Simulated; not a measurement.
The first iterations of a band of CH6GeO2Si (11 atoms, charge 0, multiplicity 1).

Computed with RKS PBE/def2-SVP.

```yaml
movable_images: 5
climbing_image: yes
spring: 5.0 eV/Å²
optimiser: quadratic models (default)
start_path: through a guess of the saddle point
force_threshold: 0.05 eV/Å
iteration_limit: 60
end_points: relaxed
```

First end point:

```xyz
11
Properties=species:S:1:pos:R:3
C -1.267 0.835 -0.113
O -0.748 0.469 1.169
Si 0.524 -0.650 1.250
Ge 1.040 -0.321 -1.063
O -0.288 0.955 -1.107
H -2.052 0.088 -0.404
H -1.749 1.830 0.011
H 0.057 -2.038 1.603
H 1.530 -0.187 2.261
H 2.318 0.424 -1.519
H 0.701 -1.461 -2.068
```

Last end point:

```xyz
11
Properties=species:S:1:pos:R:3
C -1.182 0.597 -0.066
O -0.714 -0.195 1.244
Si 1.075 -1.025 1.376
Ge 1.238 -0.351 -0.979
O -0.116 0.976 -0.750
H -1.858 -0.152 -0.555
H -1.752 1.456 0.349
H -1.364 -0.902 1.431
H 1.736 0.322 1.726
H 2.371 0.480 -1.651
H 0.630 -1.262 -2.105
```

| iteration | highest image above the first end (eV) | largest band force component (eV/Å) |
| --- | --- | --- |
| 1 | 4.731 | 10.543 |
| 2 | 2.804 | 4.135 |
| 3 | 2.311 | 1.699 |

Task: Does the band converge within its limit, and where does its top end?

Result: The forces met the threshold. It ended after 11 iterations with the highest image 2.500 eV above the first end. Neighbouring images differ by up to 1.4 eV, so the band resolves the path poorly. A vibrational analysis at the climbing image gives one clearly imaginary mode, 1294i cm⁻¹: a first-order saddle point. The orbitals stay closed-shell, which can raise the energy where a bond breaks towards radicals; this wasn't checked here.

Run time: 54 s on 2 threads of AMD EPYC 9R45 96-Core Processor (Zen 5), on a shared host, peak memory 0.19 GiB.
